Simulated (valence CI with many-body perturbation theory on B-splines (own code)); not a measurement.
# Level structure of Ds70+

Calculated by valence CI with perturbative core correlation (CI+MBPT): four valence electrons over a frozen Dirac-Fock core [Kr], a basis of 9 s, 9 p, 10 d, 8 f, 5 g, 3 h, 1 i functions for each j, with the one-electron correlation potential Σ1 (screened to all orders), the two-electron term Σ2, the three-electron term Σ3, Breit, model QED; selected single and double excitations, second order for the rest (own B-spline code, finite nucleus).

No measured spectrum was set against this ion. As an estimate, large intervals hold to a few tenths of a per cent, small ones and those within an open d or f shell to about a per cent. The list stops below the first excitations out of the core. Only levels of the ground parity were solved; by the run's estimate the other parity begins above the list, which can be wrong where configurations are misplaced.

Levels 1 to 5 of 5, with energies above the lowest level, (4d3/2^4) J=0. "Leading %" is the weight of the configuration and term that name the level; weights of strongly mixed levels are sums over their largest components and can fall short. In the jj column 3d3/2^4 stands for four electrons in 3d with j = 3/2.

| No. | Configuration | Term | J | E (eV) | Leading % | g | Second component | Leading jj |
| --- | --- | --- | --- | --- | --- | --- | --- | --- |
| 1 | 4d⁴ | ³P | 0 | 0.00 | 62 |  | 21 % 4d⁴ ⁵D | 4d3/2^4 (100 %) |
| 2 | 4d⁴ | ⁵D | 1 | 138.50 | 51 | 1.490 | 49 % 4d⁴ ³P | 4d3/2^3 4d5/2 (100 %) |
| 3 | 4d⁴ | ¹G | 4 | 146.99 | 28 | 1.043 | 27 % 4d⁴ ³F | 4d3/2^3 4d5/2 (100 %) |
| 4 | 4d⁴ | ¹D | 2 | 149.84 | 22 | 1.160 | 21 % 4d⁴ ³D | 4d3/2^3 4d5/2 (99 %) |
| 5 | 4d⁴ | ³F | 3 | 151.70 | 32 | 1.080 | 20 % 4d⁴ ³G | 4d3/2^3 4d5/2 (100 %) |

The ionisation energy to 4d³ ²D3/2 of the next ion comes out as 5303.2 eV (NIST: 5300 ± 60 eV (theoretical)). All 5 levels together are meant to be complete up to 245.62 eV.

The calculation behind this took 3 min (wall time) on one thread of AMD EPYC 7571. The host was shared with other jobs.
